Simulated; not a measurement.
Nb3+, configuration [Kr] 4d1 5s1 (not the ground configuration). Calculated with a radial shooting solver on a logarithmic mesh with Libxc functionals: non-relativistic Kohn-Sham, PBE, spin-polarised, spherical densities, point nucleus; open shells are filled with parallel spins first (spin-orbit coupling, left out, can overturn this in heavy ions); relativity is left out, which matters for an element this heavy.

Local quantities along the radius. ELF = 1/(1 + alpha^2) is the electron localisation function; alpha = (tau - tau_W)/tau_unif compares the Pauli kinetic energy density with that of the uniform gas (summed over spins); s = |grad rho|/(2 (3 pi^2)^(1/3) rho^(4/3)) is the reduced gradient; r v_xc is r times the local exchange-correlation potential of spin up (hartree bohr); -r V(r) is the screened charge that the Kohn-Sham potential of spin up presents (atomic units).

r (bohr),ELF,alpha,s,r v_xc,-r V(r)
0.001221,1.000,0.01790,0.3772,-0.07699,40.81
0.00141,1.000,0.01828,0.3791,-0.08336,40.78
0.001615,1.000,0.01869,0.3812,-0.09021,40.74
0.001866,1.000,0.01921,0.3838,-0.09845,40.70
0.002137,1.000,0.01980,0.3866,-0.1073,40.65
0.002468,1.000,0.02054,0.3901,-0.1178,40.58
0.002851,1.000,0.02142,0.3941,-0.1298,40.51
0.003266,1.000,0.02243,0.3986,-0.1425,40.44
0.003772,0.999,0.02372,0.4040,-0.1575,40.34
0.004322,0.999,0.02521,0.4099,-0.1734,40.24
0.004991,0.999,0.02715,0.4173,-0.1920,40.12
0.005764,0.999,0.02959,0.4259,-0.2126,39.98
0.006604,0.999,0.03249,0.4354,-0.2339,39.83
0.007626,0.999,0.03641,0.4472,-0.2585,39.64
0.008737,0.998,0.04121,0.4602,-0.2834,39.44
0.01009,0.998,0.04794,0.4764,-0.3115,39.19
0.01165,0.997,0.05707,0.4955,-0.3409,38.91
0.01335,0.995,0.06896,0.5166,-0.3695,38.62
0.01542,0.993,0.08676,0.5427,-0.4000,38.26
0.01767,0.988,0.1111,0.5713,-0.4281,37.88
0.0204,0.978,0.1496,0.6058,-0.4562,37.43
0.02356,0.958,0.2093,0.6440,-0.4813,36.92
0.02699,0.919,0.2972,0.6812,-0.5013,36.39
0.03117,0.836,0.4431,0.7160,-0.5179,35.76
0.03572,0.701,0.6525,0.7344,-0.5292,35.11
0.04125,0.521,0.9588,0.7205,-0.5375,34.34
0.04764,0.373,1.296,0.6532,-0.5436,33.49
0.05458,0.308,1.498,0.5405,-0.5534,32.61
0.06303,0.324,1.443,0.4062,-0.5847,31.61
0.07221,0.415,1.187,0.3155,-0.6440,30.61
0.0834,0.561,0.8848,0.2840,-0.7236,29.48
0.09631,0.690,0.6701,0.3094,-0.7986,28.26
0.1103,0.757,0.5665,0.3665,-0.8534,27.02
0.1274,0.764,0.5565,0.4456,-0.8875,25.62
0.1472,0.692,0.6677,0.5266,-0.8940,24.15
0.1686,0.536,0.9303,0.5748,-0.8781,22.71
0.1947,0.352,1.357,0.5398,-0.8503,21.11
0.2231,0.282,1.597,0.4033,-0.8444,19.58
0.2577,0.354,1.351,0.2525,-0.9231,17.99
0.2976,0.539,0.9244,0.2112,-1.044,16.41
0.3409,0.695,0.6618,0.2624,-1.140,14.93
0.3937,0.772,0.5432,0.3665,-1.195,13.42
0.4511,0.772,0.5433,0.4939,-1.190,12.07
0.5209,0.684,0.6801,0.6526,-1.122,10.77
0.6016,0.462,1.080,0.7971,-1.012,9.584
0.6893,0.242,1.768,0.7982,-0.9056,8.569
0.796,0.198,2.014,0.5632,-0.8486,7.619
0.912,0.370,1.304,0.3740,-0.9516,6.931
1.053,0.672,0.6992,0.3929,-1.050,6.266
1.216,0.795,0.5078,0.5408,-1.084,5.653
1.394,0.772,0.5435,0.7365,-1.051,5.139
1.609,0.623,0.7777,0.9830,-0.9655,4.680
1.844,0.397,1.231,1.216,-0.8707,4.340
2.129,0.246,1.749,1.369,-0.7883,4.079
2.459,0.262,1.677,1.407,-0.7460,3.916
2.818,0.416,1.185,1.538,-0.7062,3.800
3.254,0.628,0.7693,1.988,-0.6019,3.646
3.728,0.755,0.5698,2.817,-0.5168,3.535
4.305,0.798,0.5029,4.418,-0.4873,3.493
4.972,0.760,0.5617,7.580,-0.4376,3.439
5.697,0.616,0.7892,13.82,-0.3265,3.327
6.579,0.318,1.465,29.06,-0.1959,3.196
7.537,0.081,3.379,65.78,-0.1033,3.103

On this mesh the ELF has minima near r = 0.055, 0.22, 0.80, 2.1 bohr, which separate the shells, and maxima near 0.13 (0.76), 0.39 (0.77), 1.2 (0.80), 4.3 (0.80).

Self-consistent cycle (total energy in hartree, residual of the potential): 1: -3747.210471, 8e+00; 2: -3751.452590, 4e+00; 3: -3753.126293, 4e-01; 4: -3753.128376, 2e-01; 5: -3753.132725, 4e-02; 6: -3753.132931, 5e-03; 7: -3753.132933, 1e-03; 8: -3753.132934, 3e-05; 9: -3753.132934, 3e-06; 10: -3753.132934, 2e-06; 11: -3753.132934, 3e-07; 12: -3753.132934, 6e-09.

The run behind this took 0.15 s of wall time on one thread of Arm Neoverse V2. The host was shared with other jobs.
